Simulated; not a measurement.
System: silicic acid, sum formula H$_{4}$SiO$_{4}$ (charge 0, singlet). 
Geometry from a B3LYP-D3(BJ)/def2-TZVP optimisation:
SMILES: O[Si](O)(O)O
```xyz
9

O      0.7087     1.1979    -0.8589
Si     0.0000     0.0000     0.0000
O     -1.0360     0.7249     1.0373
O     -0.6792    -1.0119    -1.0906
O      1.0065    -0.9109     0.9122
H      0.9116     2.0123    -0.3920
H     -1.3277     0.2134     1.7961
H     -1.0750    -0.6154    -1.8708
H      1.4911    -1.6103     0.4667
```
Charge 0, spin multiplicity 1.

Parts of the frozen-core correlation energy in cc-pVTZ (hartree). Frozen orbitals: 9; correlated occupied orbitals by spin: 16 and 16; virtual: 185 and 185. Spin-orbit coupling is left out. No relativistic terms.

```json
[
 {"term": "reference (HF)", "value": "-591.08388"},
 {"term": "MP2 opposite-spin", "value": "-0.80104"},
 {"term": "MP2 same-spin", "value": "[?]"},
 {"term": "CCSD correlation", "value": "[?]"},
 {"term": "(T)", "value": "[?]"},
 {"term": "T1 diagnostic", "value": "0.011"},
 {"term": "largest doubles amplitude", "value": "0.013"}
]
```

Some entries are withheld; supply them.


- MP2 same-spin, value: -0.27737
- CCSD correlation, value: -1.08868
- (T), value: -0.03757
